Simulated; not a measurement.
Input (PBE0/def2-TZVPD):

Input:
```yaml
crystal:
  periodic: [false, false, false]
  atoms:
    - {symbol: Zn, position_ang: [-0.16805243, 0.59616995, -0.08592024]}
    - {symbol: O, position_ang: [1.09995770, -0.82005192, -0.68158965]}
    - {symbol: H, position_ang: [1.75864739, -1.09174877, -0.02564343]}
    - {symbol: O, position_ang: [-0.67811345, -1.10551258, 0.81545117]}
    - {symbol: H, position_ang: [-0.09182857, -1.38883368, 1.53235836]}
basis:
  gaussian:
    orbitals: def2-TZVPD
hamiltonian:
  xc: {name: PBE0}
magnetization: {spin_polarized: true, initial_magnetization: 2}
output: {forces: true}
```

Output:

```
Functional definition: PBE0
integrals: 0.07 GiB planned
1007 factors; their error is unknown
mean field: 0.81 GiB planned
mean field evaluation 1: about -52522.9204 eV, gradient 6.1e1 eV
mean field evaluation 2: about -52440.8371 eV, gradient 1.5e2 eV
mean field evaluation 4: about -52534.0503 eV, gradient 1.5e1 eV
mean field evaluation 8: about -52534.5563 eV, gradient 3.0e-1 eV
mean field evaluation 16: about -52534.6732 eV, gradient 1.9e-3 eV
mean field -52534.67316991 eV, -1930.6136297138 hartree, gradient 7.2e-5 eV, S^2 2.013285; 2 other end points of the search recorded, 0 dependent functions left out
the calculation of the forces begins
reference -52534.67320769 eV, -1930.6136311022 hartree; 25, 23 occupied and 124, 126 virtual orbitals, 1007 factors
Total energy: -52534.67320769 eV, -1930.6136311022 hartree
Atom 0 at    -0.168052     0.596170    -0.085920 Å, force     0.066192    -0.232541     0.034277 eV/Å
Atom 1 at     1.099958    -0.820052    -0.681590 Å, force    -0.077240     0.043873     0.188375 eV/Å
Atom 2 at     1.758647    -1.091749    -0.025643 Å, force    -0.103885     0.048632    -0.080881 eV/Å
Atom 3 at    -0.678113    -1.105513     0.815451 Å, force     0.186557     0.086225    -0.033729 eV/Å
Atom 4 at    -0.091829    -1.388834     1.532358 Å, force    -0.071625     0.053811    -0.108042 eV/Å
Dipole moment:     0.284944     0.128289     0.362898 e Å
```

The spin state was set to a triplet, an excited state of Zn(OH)₂, and run as a single point at a strongly bent B3LYP-D3(BJ)/def2-TZVP geometry. The molecule's ground state is a closed-shell singlet, which was not computed here.
